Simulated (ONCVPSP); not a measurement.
revPBE ONCV dataset for Gd (Z = 64), scalar-relativistic all-electron reference.

ONCVPSP 4.0.1 input, shortened (lines: element, Z, core and valence counts, functional; n l f; lmax; l rc ep ncon nbas qcut; lloc lpopt rc5 dvloc0; l nproj debl; icmod fcfact rcfact), revPBE, scalar-relativistic:

```
  Gd 64.00    9    5  -102130      upf
    1    0    2.00
    2    0    2.00
    2    1    6.00
    3    0    2.00
    3    1    6.00
    3    2   10.00
    4    0    2.00
    4    1    6.00
    4    2   10.00
    4    3    7.00
    5    0    2.00
    5    1    6.00
    5    2    1.00
    6    0    2.00
    3
    0    2.35    0.00    4    7    5.80
    1    2.30    0.00    3    7    5.00
    2    3.40    0.00    3    7    3.80
    3    1.25    0.00    4    9   14.70
    3    5    1.25    0.00
    0    3    1.00
    1    2    1.00
    2    1    1.20
    3    0    1.40
    0    0.00    0.00
```

In the p channel the program set the typed energies aside and used -1.002, 0.250 Ha.

(1) Estimate the cutoffs (Ha) at which the residual kinetic energy of the hardest occupied pseudo-wave falls to 1 and 0.1 mHa per electron.

(2) What does a ghost test show?

(3) Which valence shell sets the plane-wave cutoff?

## Answers

(1) 87 Ha and 96 Ha.

(2) Ghosts flagged at negative energy: s at -373.1 eV, p at -136.8 eV, d at -20.8 eV; no localised positive-energy state flagged. A true bound ghost makes a file unfit for plane-wave use.

(3) 4f: 87 Ha for 1 mHa per electron, against 10 Ha for 5s.

Its largest configuration-test error is -19 meV (4f7 5s2 5p6 5d1 6s0). 1 of 4 tests not solved or not reliable.

The ONCVPSP run behind this took 5.7 s of wall time on one thread (processor not recorded).
